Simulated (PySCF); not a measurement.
## C 1s core levels and what the atom is bonded to

Gas-phase molecules, one conformer each, relaxed by PBE0-D3(BJ)/def2-SVP with no frequency check. Core levels by delta-SCF with SCAN, pcX-2 on the ionised atom and pcseg-1 elsewhere, spin-free X2C; energies from the vacuum level.

```json
{"structure (SMILES)": "[CH3][Al]1[NH][AlH][NH][AlH][NH]1", "C bonded to": "1 Al + 3 H", "mean electronegativity of these (Pauling)": "2.05", "C 1s (eV)": "289.57"}
{"structure (SMILES)": "[CH3][GeH]([Cl])[O][GeH3]", "C bonded to": "1 Ge + 3 H", "mean electronegativity of these (Pauling)": "2.15", "C 1s (eV)": "?"}
{"structure (SMILES)": "CC(C)[SiH3]", "C bonded to": "2 C + 1 Si + 1 H", "mean electronegativity of these (Pauling)": "2.30", "C 1s (eV)": "290.24"}
{"structure (SMILES)": "[SiH3]CO[SiH3]", "C bonded to": "1 O + 1 Si + 2 H", "mean electronegativity of these (Pauling)": "2.44", "C 1s (eV)": "291.94"}
{"structure (SMILES)": "CC([SiH3])(Cl)Cl", "C bonded to": "1 C + 2 Cl + 1 Si", "mean electronegativity of these (Pauling)": "2.69", "C 1s (eV)": "293.34"}
{"structure (SMILES)": "C[C](F)(Cl)[GeH3]", "C bonded to": "1 C + 1 Cl + 1 F + 1 Ge", "mean electronegativity of these (Pauling)": "2.92", "C 1s (eV)": "294.11"}
{"structure (SMILES)": "NC(N)(F)[SiH3]", "C bonded to": "1 F + 2 N + 1 Si", "mean electronegativity of these (Pauling)": "2.99", "C 1s (eV)": "293.90"}
```

Q: Fit a straight line to the complete rows and predict the core level of C in [CH3][GeH]([Cl])[O][GeH3], bonded to 1 Ge + 3 H.

A: E = 279.043 + 5.123·χ (6 points, rms 0.41 eV, correlation 0.973). At 2.15 this gives 290.06 eV; the calculation itself gave 290.74 eV, so the fit is off by 0.68.

For scale, for [CH3][GeH]([Cl])[O][GeH3]: run time: 29 s on 1 thread of Arm Neoverse V1 (aarch64), shared host, peak memory 0.6 GiB, launched as `OMP_NUM_THREADS=1 python cluster_run.py task.json out`.
